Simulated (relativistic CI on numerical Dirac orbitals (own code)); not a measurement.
## One change at a time: Ra⁹⁺

Base calculation: Dirac-Coulomb-Breit CI, orbitals from a KLI potential per configuration, model QED, unscaled Slater integrals.

Configuration list (outside the closed core [Xe] 4f14): 5d10.6s, 5d10.6p, 5d10.6d, 5d10.5f, 5d9.6s2, 5d10.6f, 5d9.6s.5f, 5d10.6g, 5d10.7s, 5d9.6s.6p, 5d10.7p, 5d9.6s.5g. Double excitations out of closed p, d and f shells are left out; levels of such configurations are missing from the list, as are those of other unlisted configurations, and high levels can miss mixing partners.

Variants: (1) P86 correlation estimate; (2) Breit term removed. Shifts of the energy above 5d10.6s 2S_1/2, in cm⁻¹, for the lowest level and the first level of each name with at least 55 % of one term (blank where a level changes its place among those of its configuration and J or its character, or is not in the variant):

```csv
Level,Base,Δ(1),Δ(2)
5d10.6s 2S_1/2,0,0,0
5d10.6p 2P°_1/2,136794,+2232,-637
5d10.6p 2P°_3/2,208674,+2233,+170
5d10.5f 2F°_5/2,303859,-1886,+1133
5d10.5f 2F°_7/2,307126,-1887,+1354
5d9.6s2 2D_5/2,374541,+4506,-750
5d10.6d 2D_3/2,409499,+4048,+448
5d9.6s2 2D_3/2,422507,+4444,+198
5d10.6d 2D_5/2,422512,+3985,+675
5d10.7s 2S_1/2,498982,+2760,+466
5d9.6s.6p 4F°_3/2,534275,+6260,-513
5d9.6s.6p 4D°_1/2,551955,+6014,-431
5d10.7p 2P°_1/2,558349,+3598,+215
5d9.6s.6p 4F°_9/2,559677,+6260,-560
5d9.6s.6p 4D°_7/2,571469,+6265,-572
5d9.6s.6p 2P°_1/2,573414,+6251,-530
5d10.7p 2P°_3/2,586914,+3446,+499
5d9.6s.6p 2F°_7/2,603702,+6252,-508
5d9.6s.6p 4P°_1/2,604078,+6222,+290
5d10.6f 2F°_5/2,635915,+3037,+892
5d9.6s.5f 4P°_1/2,636826,+3095,+386
5d10.6f 2F°_7/2,637955,+3042,+963
```

At this charge transitions that keep the count of f electrons are usually good to a few per cent. Levels and lines within the n = 5 or 6 shells can be off by up to 10 % or somewhat more, and those that change n by about 2 %, since core polarisation is missing. Levels that differ in their count of f electrons can be misplaced by several ten thousand cm⁻¹, since the correlation energy of f electrons is missing or only estimated; rates across such gaps can be off by orders of magnitude.

Ionisation energy from one configuration of each of the two ions, the ground ones as tabulated or assumed: base 139.743 eV; P86 correlation estimate 140.712 eV; Breit term removed 139.847 eV. The NIST ASD value (theoretical) is 140 ± 2.2 eV.

LS names give the leading component of a level, which can be under half, so a name can repeat, a term be missing and a line seem to break the LS rules.

Time and hardware: 3 timed runs behind this took 0.94 to 1.1 s of wall time each, on one thread of Arm Neoverse V2. The hosts were shared with other jobs.
